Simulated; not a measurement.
The numbers below are computed, except where a source is named.
All-electron atom: Md IV in [Xe] 4f14 5d10 5f13 6s1 6p6 (not the ground configuration).

Code: a radial shooting solver on a logarithmic mesh with Libxc functionals. Model: Dirac Kohn-Sham, exchange-only PBE, spin-unpolarised, spherical densities, finite nucleus; open shells fill j = l - 1/2 first; Fermi nuclear charge, rms radius 5.89 fm (estimated from 0.836 A^(1/3) + 0.57 fm).

Energy parts (hartree):
part                   energy
total             -35801.0160
kinetic            46416.0285
electron-nucleus  -94726.0583
Hartree            13073.6722
exchange            -564.6584

Orbitals (lengths in bohr, moments of r in powers of bohr; <r^-3> diverges for s and p1/2; r(max) is where P^2 peaks):
orbital	occ.	eigenvalue (hartree)	<r^-3>	r(max)	small-component weight
1s1/2	2	-5357.866	-	0.006778	1.59e-01
2s1/2	2	-1038.875	-	0.04183	3.82e-02
2p1/2	2	-1006.800	-	0.02891	3.85e-02
2p3/2	4	-780.4753	49880	0.03909	3.12e-02
3s1/2	2	-270.4679	-	0.1188	1.33e-02
3p1/2	2	-255.3956	-	0.1092	1.33e-02
3p3/2	4	-201.9890	12900	0.1292	1.11e-02
3d3/2	4	-178.2619	2318	0.09854	1.10e-02
3d5/2	6	-168.0803	1679	0.1037	1.05e-02
4s1/2	2	-73.15843	-	0.2633	5.00e-03
4p1/2	2	-66.08852	-	0.2583	4.91e-03
4p3/2	4	-51.52660	3584	0.2959	4.07e-03
4d3/2	4	-40.37103	616.8	0.2824	3.85e-03
4d5/2	6	-37.80077	433.0	0.2927	3.66e-03
4f5/2	6	-23.09693	112.9	0.2437	3.31e-03
4f7/2	8	-22.37873	104.2	0.2482	3.23e-03
5s1/2	2	-17.62105	-	0.5346	1.75e-03
5p1/2	2	-14.67409	-	0.5446	1.65e-03
5p3/2	4	-10.87178	928.9	0.6192	1.32e-03
5d3/2	4	-6.55983	137.5	0.6540	1.10e-03
5d5/2	6	-5.99980	94.44	0.6772	1.03e-03
5f5/2	6	-1.27322	13.53	0.7959	5.68e-04
5f7/2	7	-1.19159	12.06	0.8130	5.38e-04
6s1/2	1	-3.28696	-	1.118	4.27e-04
6p1/2	2	-2.39597	-	1.207	3.46e-04
6p3/2	4	-1.79225	137.1	1.420	2.41e-04
6d3/2	0	-0.86350	10.23	1.892	1.11e-04
6d5/2	0	-0.82304	6.757	1.992	1.00e-04
7s1/2	0	-0.89984	-	2.695	7.56e-05
7p1/2	0	-0.70373	-	3.097	5.91e-05
7p3/2	0	-0.60871	24.24	3.542	5.03e-05

The highest occupied level is 5f7/2 at -32.425 eV. Summed over all electrons, <r^2> = 48.03 bohr^2, which gives a Langevin (diamagnetic) susceptibility term of -38 x 10^-6 cm^3/mol.

The calculation behind this took 0.21 s on one thread (processor not recorded).
